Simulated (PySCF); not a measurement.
Cartesian coordinates (Å):
```xyz
5

Co    -0.1346     0.1041    -0.2958
O     -1.4017    -1.0526    -0.1291
H     -2.2864    -1.1410     0.2333
O      1.1337     1.2600    -0.4582
H      2.0145     1.3525    -0.8291
```
Charge 0, spin multiplicity 4.

What is the computed mean distance from the central atom to its bonded neighbours, total energy, coordination number, spin population on the central atom (Mulliken), dipole moment, highest occupied spin orbital, charge on the central atom (meta-Löwdin) and charge on the central atom (Mulliken) (B3LYP-D3(BJ)/def2-TZVP // r2SCAN-D4/def2-SVP (PySCF))?


```yaml
mean_distance_from_the_central_atom_to_its_bonded_neighbours: 1.724 Å
total_energy: -1534.5796 Ha
coordination_number: 2
spin population on the central atom (Mulliken): 2.62
dipole_moment: 0.02 D
highest_occupied_spin_orbital: -7.13 eV
charge on the central atom (meta-Löwdin): 1.11 e
charge on the central atom (Mulliken): 0.76 e
```
